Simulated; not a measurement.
Family: H-ended zinc-blende BN [110] rods of face-fused cages. All species are isolated molecules in the gas phase. Each species was relaxed from one start; no search for lower structures was made at this level. All members: neutral, multiplicity 1. Level: PBE-D3(BJ)/def2-SVP.  The removal energy is E(N − 1 electrons) − E(N electrons) at the parent's geometry; ε(HOMO) is measured against the vacuum level. The rods are strongly polar (dipole 13 D at 2 cages, 57 D at 10), and the HOMO–LUMO gap closes with length: 3.69 eV at 2 cages, 0.13 eV at 8 and under 0.001 eV at 10. The values are those of the closed-shell neutral state, which for the two longest rods may not be the lowest state.

```json
[
 {"species": "B19N19H44 rod of 8 cages", "−ε(HOMO) (eV)": "3.18", "vertical ionisation energy (Delta-SCF) (eV)": "5.47"},
 {"species": "B23N23H52 rod of 10 cages", "−ε(HOMO) (eV)": "3.21", "vertical ionisation energy (Delta-SCF) (eV)": "5.06"},
 {"species": "B15N15H36 rod of 6 cages", "−ε(HOMO) (eV)": "3.53", "vertical ionisation energy (Delta-SCF) (eV)": "5.90"},
 {"species": "B11N11H28 rod of 4 cages", "−ε(HOMO) (eV)": "4.04", "vertical ionisation energy (Delta-SCF) (eV)": "withheld"},
 {"species": "B7N7H20 rod of 2 cages", "−ε(HOMO) (eV)": "4.84", "vertical ionisation energy (Delta-SCF) (eV)": "7.36"}
]
```

Q: Fit vertical ionisation energy (Delta-SCF) = a + b·x to the 4 complete rows by least squares, with x = −ε(HOMO) in eV. Give a, b and the rms residual, and predict the withheld value.

A: Means of the 4 rows: x̄ = 3.69, ȳ = 5.9475 eV. Σ(x − x̄)² = 1.8386 and Σ(x − x̄)(y − ȳ) = 2.3015, so b = 1.252 and a = ȳ − b·x̄ = 1.328 eV. The rms residual is 0.182 eV. At x = 4.04 the line gives 6.39 eV. The run for B11N11H28 rod of 4 cages gave 6.49 eV, so the line is off by 0.10 eV, within twice the rms residual.

Codes: unnamed code.
